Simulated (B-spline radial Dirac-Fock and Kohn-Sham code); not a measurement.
# X-ray scattering factor of Bh⁸⁵⁺

System: Bh⁸⁵⁺, configuration 1s2 2s2 2p6 3s2 3p6 3d4 (predicted ground configuration).

Method: configuration-average Dirac-Fock orbitals. Computed with a B-spline atomic structure program. f₀ is the Fourier transform of the spherical electron density, S the Waller-Hartree incoherent function, and s = sin θ/λ.

```tsv
s (Å⁻¹)	f₀	S
0	22.000	0.000
0.04	21.998	0.002
0.05	21.996	0.004
0.07	21.993	0.007
0.09	21.988	0.012
0.11	21.983	0.017
0.14	21.972	0.028
0.17	21.958	0.041
0.22	21.930	0.069
0.28	21.887	0.111
0.35	21.824	0.173
0.44	21.723	0.272
0.56	21.554	0.438
0.7	21.309	0.675
0.89	20.899	1.069
1.12	20.294	1.640
1.42	19.354	2.507
1.79	18.017	3.698
2.26	16.163	5.282
2.85	13.818	7.205
3.61	11.128	9.386
4.56	8.624	11.569
5.75	6.748	13.591
```

f₀ starts at the number of electrons, 22, and has fallen to half at s ≈ 3.66 Å⁻¹. The sum of ⟨r²⟩ over the electrons is 0.1959 bohr².
